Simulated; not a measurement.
The structure below was handed to an optimiser as a first guess. [Ge3H7]+ (intended: bonds 2 Ge–Ge, 7 Ge–H), flat 2D drawing taken as the geometry.

```xyz
10

Ge     2.1598     0.2569     0.0000
Ge     0.0000    -0.9901     0.0000
Ge    -2.1599     0.2569     0.0000
H      3.4610     1.0082     0.0000
H      2.9123    -1.0465     0.0000
H      1.4094     1.5567     0.0000
H      0.0000    -2.5602     0.0000
H     -3.4607     1.0079     0.0000
H     -2.9122    -1.0460     0.0000
H     -1.4097     1.5562     0.0000
```
Charge +1, spin multiplicity 1.

Task: Where does a relaxation with PBE/def2-TZVP, restricted take it?

Result: After 49 energy evaluations the energy has fallen by 124.4 kcal/mol and it rearranges. Against the intended bonding: Newly counted as bonds: Ge2–H5 (2.91 → 1.82 Å). The end point (C1): minimum.

Final geometry:
```xyz
10

Ge     2.1413     0.4025     0.2218
Ge     0.1523    -0.8097     0.2588
Ge    -2.1062     0.1951     0.1556
H      3.4735    -0.3092    -0.0629
H      1.0992    -0.1246    -1.1411
H      2.0855     1.9321     0.0919
H      0.4890    -2.3011     0.0278
H     -2.7340    -0.4170    -1.1061
H     -2.7455    -0.2761     1.4712
H     -1.8549     1.7081     0.0831
```

Another start of this set ends 1.17 kcal/mol lower at this level (the intended structure, bonds 2 Ge–Ge, 7 Ge–H; C2v). The run left the plane of its flat start without a push: numerical noise or an electronic solution of lower symmetry broke it. Bonds are judged by distance (1.2 times the sum of covalent radii, 1.32 for bridging hydrogen, 1.5 where pieces are held stiffly; atoms across a flat four-ring of two O, N, S or halogen bridges, and doubly bridged s-block atoms, are not joined).
